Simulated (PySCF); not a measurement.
# A survey of ¹⁵N NMR shifts

- NMR shieldings at PBE0/pcSseg-1/GIAO
- coordinates at the GFN2-xTB level
- code: PySCF
- one conformer, relativity neglected, rapidly exchanging positions averaged, gas phase

Shieldings were converted by a linear fit to measured shifts: ¹⁵N: δ = -148.07 − 0.921σ (rms 6.3 ppm, 71 shifts vs CH3NO2, solution or neat liquid). A few per cent of atoms miss by over 2 rms, more outside the fitted compound classes.

Question: Give the ¹⁵N shifts of `Fc1cccnc1`, `C#C[C@@H]1C=NC[C@H]1F`, `[H]/N=C/C=N\[C@H]1C=CC=CC1`.

Answer: 
```tsv
compound	environment	δ (ppm)
Fc1cccnc1	pyridine-type ring nitrogen	-54.6
C#C[C@@H]1C=NC[C@H]1F	imine nitrogen	-40.5
[H]/[N:1]=[CH:2]/[CH:3]=[N:4]\[C@H:5]1[CH:6]=[CH:7][CH:8]=[CH:9][CH2:10]1	N4: imine nitrogen	21.6
[H]/[N:1]=[CH:2]/[CH:3]=[N:4]\[C@H:5]1[CH:6]=[CH:7][CH:8]=[CH:9][CH2:10]1	N1: imine nitrogen	-27.4
```

Question: Order these by ¹⁵N shift, lowest first.
A. C#CC(N)=O
B. c1cocn1
C. Fc1cccnc1

Answer: A (-281.1 ppm, amide-type nitrogen), B (-118.0 ppm, pyridine-type nitrogen of an azole), C (-54.6 ppm, pyridine-type ring nitrogen).

Time and hardware: 6 timed runs behind this (PBE0/pcSseg-1 NMR shielding; inputs of 8 to 20 atoms) needed 5.4 to 42 s of wall time each (median 14 s), on one thread of Arm Neoverse V1 or Intel Xeon Platinum 8259CL (where recorded). Some hosts were shared with other jobs.
